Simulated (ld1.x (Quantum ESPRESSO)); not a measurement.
Building the PAW potential for Es (PBE, scalar-relativistic).

Input for ld1.x (Quantum ESPRESSO) 7.5:

```
&input
   title='Es', zed=99., rel=1, dft='PBE', iswitch=3,
   config='[Rn] 5f10.5 6d0.5 7s2 7p0',
   nld=4, rlderiv=4.60, eminld=-3.0, emaxld=5.0, deld=0.02
 /
 &inputp
   pseudotype=3, lpaw=.true., tm=.true., lloc=-1, rcloc=3.20,
   nlcc=.true., new_core_ps=.true., rcore=1.00,
   which_augfun='PSQ', rmatch_augfun=0.60,
   file_pseudopw='Es.UPF', file_wfcaegen='ae.wfc', file_wfcncgen='nc.wfc', file_beta='beta', file_chi='chi', file_wfcusgen='us.wfc'
 /
8
7S  1  0   2.00   0.00  2.35  2.70  0.0
7S  1  0   0.00   0.45  2.35  2.70  0.0
7P  2  1   0.00   0.00  3.40  4.25  0.0
7P  2  1   0.00   0.50  3.40  4.25  0.0
6D  3  2   0.50   0.00  3.70  4.10  0.0
6D  3  2   0.00   1.25  3.70  4.10  0.0
5F  4  3  10.50   0.00  0.75  0.95  0.0
5F  4  3   0.00   0.25  0.75  0.95  0.0
 &test
   configts(1)='5f10.5 6d0.5 7s2 7p0'
 /
```

Command:

```bash
ld1.x < Es.in > Es.out
```

The program printed (shortened: banner, matrices, multipoles, cross overlaps and the repeated all-electron block are left out):

```
[... start of the log left out ...]
       Zero norm: self consistency problem; state:  2 (l=  2, j=0.0)
       Zero norm: self consistency problem; state:  3 (l=  0, j=0.0)
       Zero norm: self consistency problem; state:  1 (l=  3, j=0.0)
       Zero norm: self consistency problem; state:  2 (l=  2, j=0.0)
       Zero norm: self consistency problem; state:  3 (l=  0, j=0.0)
       Zero norm: self consistency problem; state:  1 (l=  3, j=0.0)
       Zero norm: self consistency problem; state:  2 (l=  2, j=0.0)
       Zero norm: self consistency problem; state:  3 (l=  0, j=0.0)
       Zero norm: self consistency problem; state:  1 (l=  3, j=0.0)
       Zero norm: self consistency problem; state:  2 (l=  2, j=0.0)
       Zero norm: self consistency problem; state:  3 (l=  0, j=0.0)
       Zero norm: self consistency problem; state:  1 (l=  3, j=0.0)
       Zero norm: self consistency problem; state:  2 (l=  2, j=0.0)
       Zero norm: self consistency problem; state:  3 (l=  0, j=0.0)
       Zero norm: self consistency problem; state:  1 (l=  3, j=0.0)
       Zero norm: self consistency problem; state:  2 (l=  2, j=0.0)
       Zero norm: self consistency problem; state:  3 (l=  0, j=0.0)
       Zero norm: self consistency problem; state:  1 (l=  3, j=0.0)
       Zero norm: self consistency problem; state:  2 (l=  2, j=0.0)
       Zero norm: self consistency problem; state:  3 (l=  0, j=0.0)
       Zero norm: self consistency problem; state:  1 (l=  3, j=0.0)
       Zero norm: self consistency problem; state:  2 (l=  2, j=0.0)
       Zero norm: self consistency problem; state:  3 (l=  0, j=0.0)
       Zero norm: self consistency problem; state:  1 (l=  3, j=0.0)
       Zero norm: self consistency problem; state:  2 (l=  2, j=0.0)
       Zero norm: self consistency problem; state:  3 (l=  0, j=0.0)
       Zero norm: self consistency problem; state:  1 (l=  3, j=0.0)
       Zero norm: self consistency problem; state:  2 (l=  2, j=0.0)
       Zero norm: self consistency problem; state:  3 (l=  0, j=0.0)

 %%%%%%%%%%%%%%%%%%%%%%%%%%%%%%%%%%%%%%%%%%%%%%%%%%%%%%%%%%%%%%%%%%%%%%%%%%%%%%
     Error in routine run_pseudo (1):
     Errors in PS-KS equation
 %%%%%%%%%%%%%%%%%%%%%%%%%%%%%%%%%%%%%%%%%%%%%%%%%%%%%%%%%%%%%%%%%%%%%%%%%%%%%%

     stopping ...
```

The run stopped because the pseudo-atom solver did not find the valence states with the expected number of nodes, which is the usual sign of a ghost state.

The run took about 1.2 s on one core of a shared server CPU.
